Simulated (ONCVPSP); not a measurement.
## Scattering properties, ONCV potential for protactinium

protactinium, optimised norm-conserving Vanderbilt (ONCV), made with ONCVPSP 4.0.1 (PBE, scalar-relativistic). Core [Xe] 4f14, reference 5d10 5f2 6s2 6p6 6d2 7s1. Waves: 6s+7s: rc 2.75 bohr, ncon 3, nbas 6, qcut 3.5 1/bohr, 2 projectors; 6p: rc 2.30 bohr, ncon 3, nbas 6, qcut 6.6 1/bohr, 2 projectors, debl 2 Ha; 5d+6d: rc 1.25 bohr, ncon 4, nbas 8, qcut 14.8 1/bohr, 3 projectors, debl 2.8 Ha; 5f: rc 1.95 bohr, ncon 5, nbas 9, qcut 10.3 1/bohr, 2 projectors, debl 1.3 Ha. Local part: polynomial inside 0.95 bohr (lpopt 5, dvloc0 0 Ha). Core correction: Teter function, fcfact 2.75, rcfact 1.05.

The phase is arctan(r·R′/R) of the radial function R(r), unwrapped; energies in Ha, scanned from -5 to 5 Ha. A pole is an energy at which the radial function vanishes at the test radius. The pseudo phase is shifted by a multiple of π to meet the all-electron one at the reference energy, and phase errors are pseudo minus all-electron; the curves can meet again beyond the range given. Levels narrower than the energy grid can be missing from the lists of poles.

```tsv
channel	radius (bohr)	reference energy (Ha)	poles, all-electron	poles, pseudo	unbroken range about the reference energy with phases within 0.05 rad	phase error 1 Ha above the reference energy (rad)
s	2.79	-0.14	-1.57, 1.89	-1.57, 1.18, 2.34	below 1.0	-0.030
p	2.33	-0.80	-0.12	-0.12	the whole range	-0.000
d	1.27	-0.07	-1.86	-1.86	the whole range	+0.000
f	1.98	-0.06	0.46	0.46	the whole range	+0.000
```

Note: ghosts flagged at negative energy: s at -346.7 eV, p at -223.6 eV; GHOST(+) flagged for s at 33.4 eV. A true bound ghost makes a file unfit for plane-wave use.

Phases in the d channel:

```tsv
E (Ha)	all-electron	pseudo
-4.96	0.205	0.206
-4.48	-0.453	-0.453
-4.00	-0.959	-0.959
-3.52	-1.230	-1.230
-3.04	-1.381	-1.381
-2.56	-1.477	-1.477
-2.08	-1.545	-1.545
-1.60	-1.597	-1.597
-1.12	-1.641	-1.641
-0.64	-1.681	-1.681
-0.16	-1.718	-1.718
0.32	-1.756	-1.756
0.80	-1.796	-1.796
1.28	-1.842	-1.841
1.76	-1.895	-1.895
2.24	-1.962	-1.962
2.72	-2.049	-2.049
3.20	-2.171	-2.171
3.68	-2.351	-2.351
4.16	-2.625	-2.625
4.64	-3.017	-3.017
```

Run time: the ONCVPSP run behind this took 9 s of wall time on one thread (processor not recorded).
